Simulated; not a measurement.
Nudged elastic band run: GeH5NOSe

Input file:

```yaml
crystal:
  periodic: [false, false, false]
  atoms:
    - { symbol: "N", position_ang: [-0.54703, 1.119951, 0.756314] }
    - { symbol: Ge, position_ang: [0.288949, 0.02417, -0.428317] }
    - { symbol: O, position_ang: [1.580353, -0.637716, 0.600521] }
    - { symbol: Se, position_ang: [-1.284288, -1.554671, -1.181886] }
    - { symbol: H, position_ang: [0.082589, 1.739835, 1.263914] }
    - { symbol: H, position_ang: [-1.325016, 1.655358, 0.378679] }
    - { symbol: H, position_ang: [0.907491, 0.616749, -1.715501] }
    - { symbol: H, position_ang: [2.155143, -1.246417, 0.117928] }
    - { symbol: H, position_ang: [-1.769692, -1.763459, 0.191346] }
basis:
  gaussian: { orbitals: def2-SVP }
hamiltonian:
  xc: r2scan
  dispersion: d4
neb:
  order_check: false
  images: 5
  f_tol: 0.05
  max_iterations: 60
  final_atoms:
    - { symbol: "N", position_ang: [-0.27191195, 1.47434555, 0.57919628] }
    - { symbol: Ge, position_ang: [0.32248877, 0.13695558, -0.49729012] }
    - { symbol: O, position_ang: [1.63157689, -0.55268319, 0.48793725] }
    - { symbol: Se, position_ang: [-1.18698978, -1.6105369, -1.07819336] }
    - { symbol: H, position_ang: [-0.42291339, 1.17883493, 1.54267776] }
    - { symbol: H, position_ang: [-1.10071599, 1.96379478, 0.24758354] }
    - { symbol: H, position_ang: [0.77787878, 0.71414018, -1.84581221] }
    - { symbol: H, position_ang: [1.82652818, -1.45872522, 0.21201935] }
    - { symbol: H, position_ang: [-1.48744251, -1.89232572, 0.33487951] }
  initial_path:
    images:
      - { positions_ang: [[-0.54703, 1.119951, 0.756314], [0.288949, 0.02417, -0.428317], [1.580353, -0.637716, 0.600521], [-1.284288, -1.554671, -1.181886], [0.082589, 1.739835, 1.263914], [-1.325016, 1.655358, 0.378679], [0.907491, 0.616749, -1.715501], [2.155143, -1.246417, 0.117928], [-1.769692, -1.763459, 0.191346]] }
      - { positions_ang: [[-0.53006105, 1.19563918, 0.70881959], [0.296669, 0.0411203, -0.42161951], [1.55455813, -0.67355224, 0.59833983], [-1.25489417, -1.53135855, -1.17552257], [0.1084884, 1.75755879, 1.26736362], [-1.40914461, 1.58411781, 0.37299837], [0.95214549, 0.65585144, -1.68431652], [2.09880843, -1.29850415, 0.0787007], [-1.72807061, -1.77707258, 0.23823449]] }
      - { positions_ang: [[-0.51309211, 1.27132736, 0.66132518], [0.30438899, 0.05807059, -0.41492202], [1.52876325, -0.70938848, 0.59615865], [-1.22550034, -1.5080461, -1.16915914], [0.1343878, 1.77528258, 1.27081324], [-1.49327323, 1.51287763, 0.36731773], [0.99679999, 0.69495387, -1.65313203], [2.04247387, -1.3505913, 0.0394734], [-1.68644922, -1.79068615, 0.28512298]] }
      - { positions_ang: [[-0.49612316, 1.34701554, 0.61383078], [0.31210899, 0.07502089, -0.40822453], [1.50296838, -0.74522472, 0.59397748], [-1.19610651, -1.48473365, -1.16279571], [0.1602872, 1.79300637, 1.27426286], [-1.57740184, 1.44163744, 0.3616371], [1.04145448, 0.73405631, -1.62194755], [1.9861393, -1.40267845, 0.00024609], [-1.64482783, -1.80429973, 0.33201147]] }
      - { positions_ang: [[-0.42138609, 1.38945888, 0.60228595], [0.31556892, 0.09566579, -0.43791306], [1.54583788, -0.68104421, 0.55863073], [-1.1930676, -1.52666807, -1.13459492], [-0.034113, 1.58828256, 1.3637345], [-1.41850656, 1.61568989, 0.32361925], [0.95359592, 0.7274176, -1.6965691], [1.93293559, -1.4213607, 0.07083718], [-1.59236606, -1.83364173, 0.33296748]] }
      - { positions_ang: [[-0.34664902, 1.43190222, 0.59074111], [0.31902884, 0.11631069, -0.46760159], [1.58870738, -0.6168637, 0.52328399], [-1.19002869, -1.56860248, -1.10639414], [-0.2285132, 1.38355875, 1.45320613], [-1.25961127, 1.78974234, 0.28560139], [0.86573735, 0.72077889, -1.77119065], [1.87973189, -1.44004296, 0.14142826], [-1.53990428, -1.86298372, 0.33392349]] }
      - { positions_ang: [[-0.27191195, 1.47434555, 0.57919628], [0.32248877, 0.13695558, -0.49729012], [1.63157689, -0.55268319, 0.48793725], [-1.18698978, -1.6105369, -1.07819336], [-0.42291339, 1.17883493, 1.54267776], [-1.10071599, 1.96379478, 0.24758354], [0.77787878, 0.71414018, -1.84581221], [1.82652818, -1.45872522, 0.21201935], [-1.48744251, -1.89232572, 0.33487951]] }
```

Run as:

```bash
$ dft run input.yaml --threads 2 --pin off --max-ram 3072MiB --backend cpu --events-out ev --progress --plain --runs-dir out
```

Output, in part (warnings, iteration lines, the closing report on the highest movable image, with atoms numbered from 0):

```
NEB end point (image 0): max|allowed force component| = 1.115e-2 eV/Å (the criterion of neb.relax_end_points is 1.000e-2)
NEB end point (image 6): max|allowed force component| = 1.158e-2 eV/Å (the criterion of neb.relax_end_points is 1.000e-2)
NEB iter   1: max|band force component| = 1.090e1 eV/Å  barrier→ = 0.8655 eV  barrier← = 0.9011 eV  Δτ_max = 0.1990 Å  (204 SCF iters)
NEB iter   2: max|band force component| = 1.730e0 eV/Å  barrier→ = 0.1693 eV  barrier← = 0.2049 eV  Δτ_max = 0.1978 Å  (161 SCF iters)
NEB iter   3: max|band force component| = 1.628e0 eV/Å  barrier→ = 0.0958 eV  barrier← = 0.1314 eV  Δτ_max = 0.1586 Å  (158 SCF iters)
NEB iter   4: max|band force component| = 1.066e0 eV/Å  barrier→ = 0.0515 eV  barrier← = 0.0871 eV  Δτ_max = 0.0593 Å  (163 SCF iters)
NEB iter   5: max|band force component| = 4.624e-1 eV/Å  barrier→ = 0.0254 eV  barrier← = 0.0610 eV  CI = image 1  Δτ_max = 0.0977 Å  (148 SCF iters)
NEB iter   6: max|band force component| = 3.015e-1 eV/Å  barrier→ = 0.0378 eV  barrier← = 0.0734 eV  CI = image 1  Δτ_max = 0.0496 Å  (145 SCF iters)
NEB iter   7: max|band force component| = 2.254e-1 eV/Å  barrier→ = 0.0363 eV  barrier← = 0.0719 eV  CI = image 1  Δτ_max = 0.0268 Å  (149 SCF iters)
NEB iter   8: max|band force component| = 9.386e-2 eV/Å  barrier→ = 0.0364 eV  barrier← = 0.0720 eV  CI = image 1  Δτ_max = 0.0258 Å  (150 SCF iters)
NEB iter   9: max|band force component| = 3.227e-2 eV/Å  barrier→ = 0.0354 eV  barrier← = 0.0710 eV  CI = image 1  Δτ_max = 0.1055 Å  (154 SCF iters)
NEB iter  10: max|band force component| = 1.239e-1 eV/Å  barrier→ = 0.0342 eV  barrier← = 0.0698 eV  CI = image 1  Δτ_max = 0.0527 Å  (29 SCF iters)
NEB iter  11: max|band force component| = 8.241e-2 eV/Å  barrier→ = 0.0359 eV  barrier← = 0.0715 eV  CI = image 1  Δτ_max = 0.0530 Å  (147 SCF iters)
NEB iter  12: max|band force component| = 1.451e-1 eV/Å  barrier→ = 0.0350 eV  barrier← = 0.0706 eV  CI = image 1  Δτ_max = 0.0264 Å  (148 SCF iters)
NEB iter  13: max|band force component| = 4.820e-2 eV/Å  barrier→ = 0.0338 eV  barrier← = 0.0694 eV  CI = image 1  Δτ_max = 0.0000 Å  (301 SCF iters)
Total energy: -125468.12421799 eV, -4610.8685196622 hartree
Atom 0 at    -0.465192     1.236463     0.607426 Å, force     0.007285    -0.028734    -0.041907 eV/Å
Atom 1 at     0.307973     0.023696    -0.466844 Å, force    -0.000721     0.005024    -0.012333 eV/Å
Atom 2 at     1.568714    -0.625497     0.609400 Å, force     0.007615    -0.002990     0.002781 eV/Å
Atom 3 at    -1.314854    -1.533327    -1.182323 Å, force     0.001281     0.016161     0.022162 eV/Å
Atom 4 at     0.043075     1.650579     1.379194 Å, force    -0.010217     0.006773     0.006458 eV/Å
Atom 5 at    -1.412695     1.564511     0.480450 Å, force    -0.000523     0.017492     0.014987 eV/Å
Atom 6 at     0.961269     0.516725    -1.775785 Å, force     0.003220     0.009424     0.010282 eV/Å
Atom 7 at     2.200779    -1.181396     0.134766 Å, force     0.000363    -0.003845     0.000490 eV/Å
Atom 8 at    -1.800569    -1.697955     0.196713 Å, force    -0.008303    -0.019305    -0.002919 eV/Å
Dipole moment:     0.062003     0.201982     0.056231 e Å
```

It converged. The band force fell under the threshold earlier too, but the program's further tests of the path sent the band on. A vibrational analysis at the climbing image gives one clearly imaginary mode, 375i cm⁻¹: a first-order saddle point.

Final band (atoms are numbered from 1 in the order of the input):

```csv
image,path coordinate (Å),energy (eV),height of N1 over the plane of its neighbours (Å)
0,0.00,0.000,0.32
1,0.35,0.034,0.01
2,0.64,-0.009,-0.28
3,0.92,-0.022,-0.34
4,1.20,-0.027,-0.35
5,1.49,-0.032,-0.34
6,1.77,-0.036,-0.33
```

The run took 2.2 min on 2 threads of Intel(R) Xeon(R) 6975P-C (Granite Rapids) (shared host), peak memory 0.22 GiB.
